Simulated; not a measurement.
Polarisability of the seaborgium ion Sg2+, [Rn] 5f14 6d3 7s1, at imaginary frequency. Method: scalar-relativistic Kohn-Sham, LDA (Slater exchange, Perdew-Wang correlation), spin-polarised, spherical densities, finite nucleus; open shells are filled with parallel spins first (spin-orbit coupling, left out, can overturn this in heavy ions); Fermi nuclear charge, rms radius 5.97 fm (estimated from 0.836 A^(1/3) + 0.57 fm); computed with a radial shooting solver on a logarithmic mesh with Libxc functionals. Response by self-consistent Sternheimer equations with the Hartree and adiabatic LDA kernel, the relativistic mass of each level held fixed and spin-orbit coupling left out.

w (hartree)  alpha1(iw) (bohr^3)
0.00266                    21.18
0.0143                     21.15
0.0360                     21.01
0.0697                     20.56
0.118                      19.54
0.186                      17.67
0.280                      14.97
0.413                      11.84
0.605                      8.817
0.892                      6.218
1.35                       4.129
2.12                       2.512
3.59                       1.327
6.94                      0.5381
17.5                      0.1243

Static values: alpha1 = 21.18 bohr^3 (3.139 angstrom^3; uncoupled 34.84). C6 = 178.4, triple-dipole C9 = 2515 atomic units. One-pole (London) frequency 4 C6 / (3 alpha1^2) = 0.530 hartree, against 0.784 for minus the highest occupied eigenvalue.

Time and hardware: the run behind this took 2.7 s on one thread (processor not recorded).
